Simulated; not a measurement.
ethylene glycol (C2H6O2), SMILES OCCO.

Coordinates come from a PBE0-D3(BJ)/def2-SVP optimisation. Other conformers were not sampled.

Two levels are set side by side: PBE/def2-SVPD and CAM-B3LYP/def2-SVPD. Energy differences of separate SCF runs at the same geometry; the states with an electron removed or added have multiplicity 2 and 2. Differences are taken from unrounded values.

```json
[
 {"quantity": "vertical ionisation energy (eV)", "CAM-B3LYP": "10.55"},
 {"quantity": "vertical singlet–triplet gap (eV)", "CAM-B3LYP": "7.07"}
]
```

Question: What does PBE give, and how far is it from CAM-B3LYP? (Estimate from the structure and the level; the computed values follow.)

Answer: 
| quantity | PBE | PBE minus CAM-B3LYP |
|---|---|---|
| vertical ionisation energy (eV) | 9.86 | -0.69 |
| vertical singlet–triplet gap (eV) | 6.28 | -0.79 |
